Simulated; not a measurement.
`C#[C][GeH2][CH3]` + `CCCC(=O)O` → `[CH3][GeH2][C](=O)O` + `C#CCCC`  (formal exchange of groups at a Ge–C bond)

Gas-phase electronic energies from the program, PBE0-D4/def2-TZVP geometries. CBS: MP2 limit from def2 TZ/QZ plus the TZ coupled-cluster correction, frozen cores. Functionals use def2-TZVPP. B3LYP here is the variant with VWN-RPA as its local correlation; programs differ in this. For Ge outer-core shells are correlated without core-valence functions, which leaves a few kJ/mol of doubt a bond. Scalar relativity is left out up to krypton. Each species was taken in one conformer, which may not be the lowest.

| level | ΔE (kcal/mol) | difference from CCSD(T)/CBS |
| --- | --- | --- |
| PBE-D4 | 7.2 | -3.7 |
| r2SCAN-D4 | 9.4 | -1.5 |
| PBE0-D4 | 9.1 | -1.8 |
| B3LYP-D4 | 8.6 | -2.3 |
| ωB97X-V | 10.3 | -0.6 |
| ωB97M-V | 10.2 | -0.7 |
| B2PLYP | 9.6 | -1.3 |
| PBE | 6.9 | -4.0 |
| r2SCAN | 9.3 | -1.6 |
| PBE0 | 8.8 | -2.1 |
| B3LYP | 8.1 | -2.8 |
| HF/def2-TZVPP | 12.9 | 2.0 |
| MP2/def2-TZVPP | 11.6 | 0.7 |
| SCS-MP2/def2-TZVPP | 11.8 | 0.9 |
| CCSD/def2-TZVPP | 11.8 | 0.9 |
| CCSD(T)/def2-TZVPP | 11.6 | 0.7 |
| HF/def2-QZVPP | 12.8 | 1.9 |
| MP2/def2-QZVPP | 11.2 | 0.3 |
| SCS-MP2/def2-QZVPP | 11.4 | 0.5 |
| HF/CBS(def2) | 12.8 | 1.9 |
| MP2/CBS(def2) | 11.0 | 0.1 |
| CCSD/CBS(def2) | 11.2 | 0.3 |
| CCSD(T)/CBS | 10.9 | 0 |

Largest T1 diagnostic among the species: 0.014.

From PBE to PBE0 (25 % exact exchange), in def2-TZVPP and without D4, ΔE moves by +1.9 kcal/mol. In def2-TZVPP, CCSD(T) changes the Hartree–Fock value by −1.3 kcal/mol (the triples alone add −0.2 kcal/mol) and MP2 changes it by −1.2 kcal/mol.

CCSD(T)/CBS has its own doubt, a few kJ/mol and more with outer-core shells, so smaller differences from it don't rank the levels.

Wall-clock times of runs on species here (10 to 14 atoms): PBE-D4/def2-TZVPP single point (4 runs), 2.1 to 2.9 s each on 2 to 4 threads, plus one NVIDIA H100 GPU for one of the runs; CCSD(T)/def2-TZVPP single point (4 runs), 9 s to 5.6 min each on 2 to 4 threads, plus one NVIDIA H100 GPU for one of the runs. They ran on AMD EPYC 7R13 or Arm Neoverse V1. The hosts and some GPUs were shared, and the program was a development build.
